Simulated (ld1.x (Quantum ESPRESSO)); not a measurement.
# thorium (Th), TM: configuration errors across variants

thorium, norm-conserving Troullier–Martins (Kleinman–Bylander form), made with ld1.x (Quantum ESPRESSO) 7.5 (LDA (PZ), scalar-relativistic). Core [Xe] 4f14 5d10, reference 5f0 6s2 6p6 6d2 7s0.5 7p0 (charge +1.5). Waves: 6s (bound): rc 1.95 bohr; 6p (bound): rc 2.00 bohr; 5f (bound, empty): rc 1.70 bohr; 6d (bound): rc 2.35 bohr. Local part: the d channel. Core correction: none.

Occupied shells without a wave of their own: 7s. They enter only through the test configuration that unscreens the potential.

All-electron excitation energies from the reference (eV): (1) 5f0 6s2 6p6 6d2 7s2 7p0 -12.636; (2) 5f0 6s2 6p6 6d2 7s1 7p0 -5.542; (3) 5f0 6s2 6p6 6d2 7s0 7p0 6.939; (4) 5f0 6s2 6p6 6d1 7s2 7p1 -10.324; (5) 5f0 6s2 6p6 6d0 7s0 7p0 53.311; (6) 5f1 6s2 6p6 6d2 7s0 7p0 -4.436; (7) 5f0 6s1 6p6 6d2 7s2 7p0 38.531; (8) 5f0 6s2 6p6 6d2 7s0.5 7p0 spin -0.684; (9) 5f0 6s2 6p6 6d2 7s2 7p0 spin -12.990.

Spin tests fill each open shell by Hund’s rule, majority spin first.

For the base: The 7s level has no wave, so the channel is fitted at the deeper level alone: the likely source of the large errors.

On the changes marked as counting shells twice: ld1.x takes every shell without a wave as core, so the model core holds the marked electrons as well and exchange and correlation see them twice. This cancels in the reference configuration, but the file is broken for other ones, and its errors say nothing about a proper core correction.

5 further variants failed, have other tests or another functional or relativity, and are left out.

The file “base” misses its own reference levels by 0.7 eV. The file “wave 6s (bound): rc 1.95 bohr becomes 6s (bound): rc 2.26 bohr” misses its own reference levels by 0.9 eV. The file “core correction a·sin(br)/r model core inside 0.98 bohr (7s counted twice)” misses its own reference levels by 0.7 eV. The file “wave 5f (bound): rc 1.70 bohr becomes 5f (bound): rc 2.10 bohr” misses its own reference levels by 0.7 eV. The file “wave 6s (bound): rc 1.95 bohr becomes 6s (bound): rc 2.60 bohr” misses its own reference levels by 1.0 eV.

Errors AE − PS in meV (a dash: test not solved or not reliable):

```csv
change,(1),(2),(3),(4),(5),(6),(7),(8),(9),bound ghosts
base,+716,+305,-400,+911,-698,-178,+1403,+17,+717,none
wave 6s (bound): rc 1.95 bohr becomes 6s (bound): rc 2.26 bohr,+892,+377,-488,+1112,-822,-238,+1598,+18,+892,none
core correction a·sin(br)/r model core inside 0.98 bohr (7s counted twice),+591,+288,-423,+729,-968,-256,+1300,-48,+576,none
wave 5f (bound): rc 1.70 bohr becomes 5f (bound): rc 2.10 bohr,+716,+305,-400,+911,-698,-149,+1403,+17,+717,none
wave 6s (bound): rc 1.95 bohr becomes 6s (bound): rc 2.60 bohr,+1093,+459,-588,+1344,-967,-305,+1823,+20,+1092,none
```

Q: Give the same row for: wave 6p (bound): rc 2.00 bohr becomes 6p (bound): rc 1.86 bohr.

A: +716, +305, -400, +910, -698, -178, +1403, +17, +717; bound ghosts: none.

Run times: 6 timed runs behind this took 3.1 to 4.6 s of wall time each (median 3.2 s), on one thread (processor not recorded).
